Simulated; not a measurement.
A set of 12 reactions (substitution), with CCSD(T)/CBS values in kJ/mol:

```
                                                                  reaction    ΔE
`C#[C][SnH]([CH3])[CH3]` + `C=C1C=C1O` → `C=C1C=C1OC` + `C#[C][SnH2][CH3]`  77.9
                                  `N=C[SiH2]F` + HBr → `N=CBr` + `F[SiH3]`  30.5
                      `CCB(F)F` + `[SiH3][AsH2]` → `CC[AsH][SiH3]` + `FBF`  37.0
     `CC(C)[O][GaH][F]` + `[OH][AlH2]` → `CC(C)[O][AlH2]` + `[OH][GaH][F]`  11.0
           `CCCC(C)C` + `N[Si](Cl)(Cl)Cl` → `CC(C)N[Si](Cl)(Cl)Cl` + `CCC`  17.1
                      `C=C(C)O` + `[GaH2][SeH]` → `C=C(O)[Se][GaH2]` + CH₄  14.1
         `FC(F)C(F)(F)CC(F)(F)F` + `OBCl` → `FC(F)(F)COBCl` + `FC(F)C(F)F`  71.5
              `C[CH2][AlH2]` + `C[NH][AlH2]` → `CC[N](C)[AlH2]` + `[AlH3]`  51.2
                                     `CCCCCC` + `BNB` → `BN(B)CC` + `CCCC`  20.5
               `CC/C(O)=C/F` + `BN[SiH2]Cl` → `BN(CC)[SiH2]Cl` + `O/C=C\F`  47.2
                                  `C=C(F)C(F)F` + HCl → `C=C(F)Cl` + `FCF`  38.6
        `C=C[SiH2][AsH2]` + `[OH][AlH2]` → `C=C[O][AlH2]` + `[SiH3][AsH2]`  67.7
```

Isolated molecules relaxed with PBE0-D4/def2-TZVP; ΔE leaves out vibrations. CBS: MP2 limit from def2 TZ/QZ plus the TZ coupled-cluster correction, frozen cores. This one scheme is used for every species. Double bonds are as drawn, so ΔE can hold a change between cis and trans. Functionals use def2-TZVPP. B3LYP here is the variant with VWN-RPA as its local correlation; programs differ in this. Elements past krypton have def2 core potentials. For As, Br, Ga, Se, Sn outer-core shells are correlated without core-valence functions, which leaves a few kJ/mol of doubt a bond. Scalar relativity is left out up to krypton. Each species was taken in one conformer, which may not be the lowest. Close contacts that the SMILES don't draw, and that count in the energies: Ga···O 2.18 Å in `C=C(O)[Se][GaH2]`.

Q: Give the mean, mean absolute and largest difference (level minus CCSD(T)/CBS, kJ/mol) for: PBE-D4, r2SCAN-D4, PBE0-D4, ωB97X-V, ωB97M-V, PBE, r2SCAN, B3LYP, HF/def2-TZVPP, HF/def2-QZVPP, MP2/def2-QZVPP, HF/CBS(def2), MP2/CBS(def2), CCSD/CBS(def2). (Estimate.)

A: the program gave:
```json
{"level": "PBE-D4", "mean": "-4.4", "mean absolute": "5.3", "largest": "-12.9"}
{"level": "r2SCAN-D4", "mean": "-1.8", "mean absolute": "4.6", "largest": "-11.4"}
{"level": "PBE0-D4", "mean": "-2.3", "mean absolute": "4.3", "largest": "-10.8"}
{"level": "ωB97X-V", "mean": "-2.5", "mean absolute": "4.4", "largest": "-12.8"}
{"level": "ωB97M-V", "mean": "-0.6", "mean absolute": "2.9", "largest": "-7.9"}
{"level": "PBE", "mean": "-3.7", "mean absolute": "7.8", "largest": "-15.8"}
{"level": "r2SCAN", "mean": "-1.7", "mean absolute": "5.2", "largest": "-12.3"}
{"level": "B3LYP", "mean": "-3.6", "mean absolute": "9.7", "largest": "-17.6"}
{"level": "HF/def2-TZVPP", "mean": "-2.8", "mean absolute": "11.4", "largest": "25.9"}
{"level": "HF/def2-QZVPP", "mean": "-2.9", "mean absolute": "11.6", "largest": "26.9"}
{"level": "MP2/def2-QZVPP", "mean": "-0.7", "mean absolute": "3.8", "largest": "-8.5"}
{"level": "HF/CBS(def2)", "mean": "-3.0", "mean absolute": "11.6", "largest": "27.0"}
{"level": "MP2/CBS(def2)", "mean": "0.1", "mean absolute": "4.4", "largest": "8.4"}
{"level": "CCSD/CBS(def2)", "mean": "0.8", "mean absolute": "1.8", "largest": "5.4"}
```

The largest T1 diagnostic in the set is 0.015, for `[OH][GaH][F]` (customary mark 0.02).

CCSD(T)/CBS is a level of theory with its own doubt, and the functionals carry their triple-zeta basis error, so these figures describe this set and don't rank the functionals.

Wall times of runs on species here (2 to 20 atoms): PBE-D4/def2-TZVPP single point (46 runs), 0.25 to 12 s each on 2 to 4 threads, plus one NVIDIA H100 GPU for 8 of the runs; r2SCAN-D4/def2-TZVPP single point (46 runs), 0.6 to 35 s each on 2 to 4 threads, plus one NVIDIA H100 GPU for 8 of the runs; B97M-V/def2-TZVPP single point (38 runs), 0.7 to 21 s each on 2 to 4 threads, plus one NVIDIA H100 GPU for 3 of the runs; MP2/def2-QZVPP single point (37 runs), 3.3 to 36 s each on 2 to 4 threads, plus one NVIDIA H100 GPU for 10 of the runs; PBE0-D4/def2-TZVP relaxation (46 runs), 0.65 to 75 s each on 2 to 4 threads, plus one NVIDIA H100 GPU for 9 of the runs; PBE0-D4/def2-TZVP vibrational analysis (37 runs), 1.5 s to 4.1 min each on 2 to 4 threads, plus one NVIDIA H100 GPU for 2 of the runs. They ran on various AMD EPYC and Arm Neoverse processors (where recorded). Some hosts and some GPUs were shared, so the times are rough. The program was a development build.
